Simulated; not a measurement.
Q: Species: Md V. Configuration: [Rn] 5f11. Method: Dirac Kohn-Sham, exchange-only PBE, spin-unpolarised, spherical densities, finite nucleus; open shells fill j = l - 1/2 first; Fermi nuclear charge, rms radius 5.89 fm (estimated from 0.836 A^(1/3) + 0.57 fm); computed with a radial shooting solver on a logarithmic mesh with Libxc functionals.

Spin-orbit splittings of the eigenvalues, e(l+1/2) - e(l-1/2), with zeta = 2 splitting/(2l+1) and mean radii in bohr:

shell  occ.  splitting (eV)  zeta (eV)  <r> j=l-1/2  <r> j=l+1/2
2p        6            6158       4106      0.03877      0.05031
3p        6            1453      968.8       0.1188       0.1394
3d       10           277.0      110.8       0.1196       0.1255
4p        6           396.3      264.2       0.2712       0.3103
4d       10           69.95      27.98       0.3037       0.3148
4f       14           19.55      5.586       0.2970       0.3023
5p        6           103.8      69.18       0.5721       0.6535
5d       10           15.38      6.151       0.7114       0.7388
5f       11           2.382     0.6807       0.9904        1.017
6p        6               ?          ?        1.322        1.556

Estimate the 6p splitting.

A: 17.67 eV (zeta = 11.78 eV).

The calculation behind this took 0.26 s (wall time) on one thread (processor not recorded).
